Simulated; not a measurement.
Results of a calculation; reference values are marked as such.
Md70+, configuration [Ar] 3d10 4s2 4p1. Code: a radial shooting solver on a logarithmic mesh with Libxc functionals. Model: scalar-relativistic Kohn-Sham, PBE, spin-polarised, spherical densities, finite nucleus; open shells are filled with parallel spins first (spin-orbit coupling, left out, can overturn this in heavy ions); Fermi nuclear charge, rms radius 5.89 fm (estimated from 0.836 A^(1/3) + 0.57 fm).

Normalised radial functions P(r) = r R(r), r in bohr:

```
   r/bohr * 3d down, o 4s down, + 4d up (the largest magnitude, 2.95, reaches the edge; | marks zero, & curves that meet)
 0.001611                             &    o
  0.00229                             &     o
 0.003256                             &      o
 0.004668                             &      o
 0.006637                             &     o
 0.009437                             +* o
  0.01342                            o|&
  0.01908                       o     | +*
  0.02713                    o        |   + *
  0.03858                     o       |      +   *
  0.05529                             o           +      *
  0.07862                             |           o +           *
   0.1118                             |       +   o              *
    0.159                      + o    |                   *
    0.226        o+                   |        *
   0.3214            +o               | *
    0.457                       + o   *
    0.655                            +&
```

3d down: eigenvalue -9121.8 eV, 0 radial nodes, <r> = 0.119 bohr, 90 % of the charge inside 0.183 bohr. 4s down: eigenvalue -5832.2 eV, 3 radial nodes at r = 0.0129, 0.0548, 0.146 bohr, <r> = 0.248 bohr, 90 % of the charge inside 0.351 bohr. 4d up (empty): eigenvalue -4810.2 eV, 1 radial node at r = 0.138 bohr, <r> = 0.258 bohr, 90 % of the charge inside 0.375 bohr.

Run time: the run behind this took 0.17 s of wall time on one thread (processor not recorded).
